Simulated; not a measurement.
A set of 12 reactions (atomization), with CCSD(T)/CBS values in kJ/mol:

```
                                             reaction      ΔE
          `Cl[SiH2]BBr` → B• + Br• + Cl• + 3 H• + Si•  2121.2
         `CSB(O)CF` → B• + 2 C• + F• + 6 H• + O• + S•  4685.0
        `N#[C][GeH2][SH]` → C• + Ge• + 3 H• + N• + S•  2429.6
                     `CC(F)I` → 2 C• + F• + 4 H• + I•  2839.0
        `C[O][Zn][OH]` → C• + 4 H• + 2 O• + Zn (atom)  2683.3
`CS[Si](Cl)(Cl)SC` → 2 C• + 2 Cl• + 6 H• + 2 S• + Si•  4644.7
             `C=C(C)S[SiH3]` → 3 C• + 8 H• + S• + Si•  4788.0
                          `C1CSC1` → 3 C• + 6 H• + S•  3842.6
 `[CH3][GeH2][BH][AlH2]` → Al• + B• + C• + Ge• + 8 H•  3609.2
 `F[SiH](F)[NH][GeH3]` → 2 F• + Ge• + 5 H• + N• + Si•  3499.6
           `[NH2][AlH][GaH2]` → Al• + Ga• + 5 H• + N•  2153.5
      `CC#[N+][Cu-][F]` → 2 C• + Cu• + F• + 3 H• + N•  3161.9
```

Program: an electronic-structure code. Geometries: PBE0-D4/def2-TZVP. ΔE: electronic, gas phase. CCSD(T)/CBS adds triple-zeta CCSD(T) − MP2 to the extrapolated MP2 energy (def2 sets, frozen cores). This one scheme is used for every species, atoms too. DFT in def2-TZVPP. B3LYP here is the variant with VWN-RPA as its local correlation; programs differ in this. No spin–orbit coupling; open shells (•) take unrestricted orbitals. Spin–orbit coupling would lower the free atoms: a little for Al, B, C, Cl, F, O, S, Si; clearly for Br, Ga, Ge; strongly for I. Elements past krypton have def2 core potentials. For Br, Ga, Ge, I outer-core shells are correlated without core-valence functions, so the limit isn't a true one: a few kJ/mol of doubt a bond, and 10 to 20 or more in all where bonds break to atoms. Scalar relativity is left out up to krypton. Each species was taken in one conformer, which may not be the lowest.

(1) Give the mean, mean absolute and largest difference (level minus CCSD(T)/CBS, kJ/mol) for: B3LYP-D4, ωB97X-V, ωB97M-V, B2PLYP, PBE, PBE0, B3LYP, MP2/def2-TZVPP, CCSD/def2-TZVPP, MP2/def2-QZVPP, SCS-MP2/def2-QZVPP, HF/CBS(def2), MP2/CBS(def2), CCSD/CBS(def2). (Estimate.)

The largest T1 diagnostic in the set is 0.024, for `CC#[N+][Cu-][F]` (customary mark 0.02).

CCSD(T)/CBS is a level of theory with its own doubt, and the functionals carry their triple-zeta basis error, so these figures describe this set and don't rank the functionals.

Results:

(1) The calculation gave: 
| level | mean | mean absolute | largest |
| --- | --- | --- | --- |
| B3LYP-D4 | -16.0 | 16.8 | -43.9 |
| ωB97X-V | 9.2 | 12.4 | 24.2 |
| ωB97M-V | 2.4 | 14.7 | 31.3 |
| B2PLYP | -46.0 | 46.0 | -93.3 |
| PBE | 33.8 | 52.4 | 117.7 |
| PBE0 | -23.3 | 30.0 | -100.1 |
| B3LYP | -50.4 | 50.4 | -117.2 |
| MP2/def2-TZVPP | -31.9 | 35.6 | -83.3 |
| CCSD/def2-TZVPP | -144.7 | 144.7 | -231.3 |
| MP2/def2-QZVPP | 21.9 | 34.6 | 82.5 |
| SCS-MP2/def2-QZVPP | 10.0 | 13.7 | 47.0 |
| HF/CBS(def2) | -930.1 | 930.1 | -1250.4 |
| MP2/CBS(def2) | 58.8 | 62.5 | 122.4 |
| CCSD/CBS(def2) | -54.0 | 54.0 | -83.9 |

Wall times of runs on species here (7 to 13 atoms): PBE0-D4/def2-TZVPP single point (12 runs), 1.9 to 9.5 s each on 2 to 4 threads, plus one NVIDIA H100 GPU for one of the runs; B97M-V/def2-TZVPP single point (8 runs), 4.2 to 20 s each on 2 to 4 threads, plus one NVIDIA H100 GPU for one of the runs; wB97X-V/def2-TZVPP single point (12 runs), 4.4 to 19 s each on 2 to 4 threads, plus one NVIDIA H100 GPU for one of the runs; MP2/def2-QZVPP single point (10 runs), 13 to 46 s each on 2 to 4 threads, plus one NVIDIA H100 GPU for one of the runs; PBE0-D4/def2-TZVP relaxation (12 runs), 14 s to 1.8 min each on 2 to 4 threads, plus one NVIDIA H100 GPU for one of the runs; PBE0-D4/def2-TZVP vibrational analysis (7 runs), 51 s to 2.4 min each on 2 to 4 threads, plus one NVIDIA H100 GPU for one of the runs. They ran on various AMD EPYC, Arm Neoverse and Intel Xeon processors (where recorded). Some hosts and some GPUs were shared, so the times are rough. The program was a development build.
